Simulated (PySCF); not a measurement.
# How exact exchange moves a shielding

Molecule: `InChI=1S/C2H10BN/c1-4(2)3/h4H,1-3H3`.

Atoms are numbered as in `[BH3-:1][NH+:2]([CH3:3])[CH3:4]`. Each H is labelled by its parent atom.

GIAO shieldings (ppm, equivalent atoms averaged) in PySCF 2.14 on the PBE0-D3(BJ)/def2-SVP geometry, basis pcSseg-2, gas phase, non-relativistic:

```csv
functional,exact exchange (%),σ(B1),σ(N2),σ(C3/C4)
BLYP,0,107.7,192.3,126.9
BP86,0,110.8,199.4,131.2
PBE,0,110.7,199.0,131.4
PBE0,25,115.4,209.9,137.7
mPW1PW91,25,115.3,209.3,137.1
BHandHLYP,50,117.0,213.0,139.1
HF,100,125.5,228.3,149.5
```

Question: Fit each shielding as a line in the percentage of exact exchange.

Answer: σ(B1) = 110.2 + 0.15 x (rms 1.3 ppm); σ(N2) = 198.4 + 0.31 x (rms 3.0 ppm); σ(C3/C4) = 130.6 + 0.19 x (rms 1.9 ppm). The functionals also differ in their semilocal parts, which the line can't hold; Hartree–Fock has no correlation at all.

Question: What does the line predict for B3LYP (20 %), and what does the run give?

Answer: σ(B1): 113.2 predicted, 111.7 computed; σ(N2): 204.6 predicted, 201.7 computed; σ(C3/C4): 134.4 predicted, 132.2 computed ppm.

Run times: 8 timed runs behind this (inputs of 14 atoms) took 16 to 43 s of wall time each (median 39 s), on one thread of Arm Neoverse V1 or Arm Neoverse V2 (where recorded). Some hosts were shared, so the times are rough.
